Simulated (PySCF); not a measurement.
F3Ge, charge +1, singlet, geometry from GFN2-xTB (a state made from the parent by changing its charge). Base run: PySCF with SVWN5/STO-3G.

Input for PySCF:
```python
from pyscf import gto, scf, dft

mol = gto.Mole()
mol.atom = '''
    F    -1.06955497   -1.29731150    0.03732072
    Ge    0.00000000    0.00000000   -0.00000000
    F     1.65849644   -0.27790088   -0.02276996
    F    -0.58894146    1.57521237   -0.01455076
'''
mol.basis = 'sto-3g'
mol.charge = 1
mol.verbose = 3
mol.build()

mf = dft.RKS(mol)
mf.xc = 'lda,vwn'
mf.kernel()
mf.analyze()
```

Each row names what was changed in the base input (with any setting that the change needs).

```
change                                                           ΔE vs base (kcal/mol)        outcome
---------------------------------------------------------------  ---------------------  -------------
base                                                                             0.000      converged
charge = 1; multiplicity = 5                                                         -  not converged
charge = 3; multiplicity = 1                                                         -  not converged
charge = 1; multiplicity = 3; reference = restricted open-shell                      -  not converged
charge = 2; multiplicity = 2                                                         -  not converged
reference = unrestricted                                                         0.000      converged
charge = 1; multiplicity = 5; reference = restricted open-shell                      -  not converged
charge = 2; multiplicity = 2; reference = restricted open-shell                      -  not converged
charge = 1; multiplicity = 3                                                         -  not converged
charge = 0; multiplicity = 2                                                         -  not converged
charge = 2; multiplicity = 4; reference = restricted open-shell                      -  not converged
charge = 2; multiplicity = 4                                                         -  not converged
```

Open shells are given as the SCF converged; they aren't shown to be the lowest states, and a large step between rows can be another state.

All states are at the same geometry, so the differences are vertical. Another spin state of an ion may lie lower. Anions depend strongly on diffuse functions, and one that lies above the neutral species isn't bound at this level. A row whose <S^2> is well above S(S+1) is a mixture of spin states.
